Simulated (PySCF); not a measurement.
Isomers of C4H12BP, one conformer each. The calculation used core-valence-separated Tamm–Dancoff BHandHLYP/aug-pcX-1 (pcseg-1 on H, def2-SVPD on P) in PySCF, non-relativistic, gas phase, PBE0-D3(BJ)/def2-SVP geometry. The energies are unshifted.

P. `CC(C)(C)BP`
Q. `[BH3-][P@@H+](C)CC=C`
R. `CCCB(C)P`

Main lines, eV (oscillator strength):
1. C K: 284.6 (0.004), 284.6 (0.003), 285.3 (0.010), 285.4 (0.014), 285.5 (0.014); B K: 185.7 (0.088), 190.8 (0.010), 191.7 (0.015), 192.1 (0.018)
2. C K: 284.8 (0.005), 284.9 (0.015), 285.1 (0.009), 285.4 (0.007), 285.5 (0.027); B K: 186.1 (0.090), 191.5 (0.022)
3. C K: 282.5 (0.059), 282.8 (0.062), 285.7 (0.011), 285.8 (0.010), 286.1 (0.015); B K: 188.5 (0.016), 189.0 (0.012), 189.2 (0.002), 189.3 (0.007), 189.4 (0.015)
Listed: the first five lines at most of each edge with a tenth or more of its strongest line's intensity; roots within 0.03 eV on the same or equivalent atoms are summed. Only the lowest roots were sought, and the top ones are left out.

Question: Which spectrum belongs to which isomer?

Answer: 1 = P, 2 = R, 3 = Q.
- P: first C line listed at 284.6 eV, hole on the methyl carbon; first B line listed at 185.7 eV, hole on the three-coordinate boron.
- Q: first C line listed at 282.5 eV, hole on the terminal =CH2 carbon (1s→π*); first B line listed at 188.5 eV, hole on the four-coordinate boron.
- R: first C line listed at 284.8 eV, hole on the sp3 carbon bound to boron; first B line listed at 186.1 eV, hole on the three-coordinate boron.

Question: What are the ground-state energies of the isomers at BHandHLYP/aug-pcX-1 (pcseg-1 on H, def2-SVPD on P), relative to the lowest?

Answer: P 51.5, Q 107.8, R 0.0 kJ/mol (electronic energies on these geometries, no dispersion or zero-point terms).

Cost: 3 timed runs behind this (inputs of 18 atoms) took 22 to 48 s of wall time each, on one thread of Arm Neoverse N1 or Arm Neoverse V1. The hosts were shared, so the times are rough.
